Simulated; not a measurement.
One elementary step

Start structure (CH₅ClFGa, closed shell), relaxed at PBE0-D4/def2-TZVP:

```csv
atom,x (Å),y (Å),z (Å)
Ga1,-0.6678,0.5121,0.2322
F2,-0.1591,2.1451,0.6212
C3,0.3308,-1.0414,0.8254
Cl4,-2.5410,0.4731,-0.7935
H5,0.8373,1.2877,-1.6893
H6,0.6561,0.6427,-2.0282
H7,1.3660,-0.7661,1.0254
H8,-0.1159,-1.4317,1.7417
H9,0.2935,-1.8215,0.0649
```

The step: CH₃ClFGa ([CH3][Ga]([F])[Cl]) + H₂ → CH₄ClGa ([CH3][GaH][Cl]) + HF; bonds formed: Ga1–H6, F2–H5; bonds broken: Ga1–F2, H5–H6. Computed with an electronic-structure code (basis: def2-TZVPP and def2-QZVPP); correlated methods freeze the cores. Filled d shells of the heavier atoms are correlated. The def2 sets are not built for correlating such inner shells, so the correlated values are less sure here. Extrapolation: Hartree–Fock as exp(−7.88 √X), correlation as X^−2.97. Energies below are by CCSD(T) at an estimated basis limit (MP2 extrapolated from triple and quadruple zeta, plus CCSD(T) − MP2 in triple zeta).

**Question.** What are the electronic barrier and the energy of the step, from the start structure to the end structure? (An estimate is asked for; the value comes from the calculation.)

**Answer.** By the calculation: Barrier 27.45 kcal/mol; step energy 9.66 kcal/mol (uphill); reverse barrier, their difference, 17.79 kcal/mol. Barrier and step energy count from the start structure, the reverse barrier from the end structure.

The saddle point: One imaginary mode of 1007i cm⁻¹.
```tsv
pair	start (Å)	saddle (Å)	end (Å)
Ga1–H6	2.62	1.77	1.55
F2–H5	2.66	1.18	0.95
Ga1–F2	1.75	2.00	2.27
H5–H6	0.75	1.03	3.18
```

Zero-point energy (harmonic, PBE0-D4): ZPE is 32.47 kcal/mol at the start and 33.34 kcal/mol at the saddle, so the barrier goes from 27.45 to 28.32 kcal/mol.

T1 diagnostic: at most 0.013.

Labels in which every atom is bracketed show which atoms are joined, not bond orders.

For scale, one of the runs: CCSD(T)/def2-TZVPP, 222 basis functions, launched by `dft run in.yaml --threads 4 --pin off --events-out ev --progress --plain --max-ram 9574MiB`. The run took 100 s on 4 CPU threads of an Arm Neoverse V2 (shared host), with 3.5 GiB of host memory at its peak.
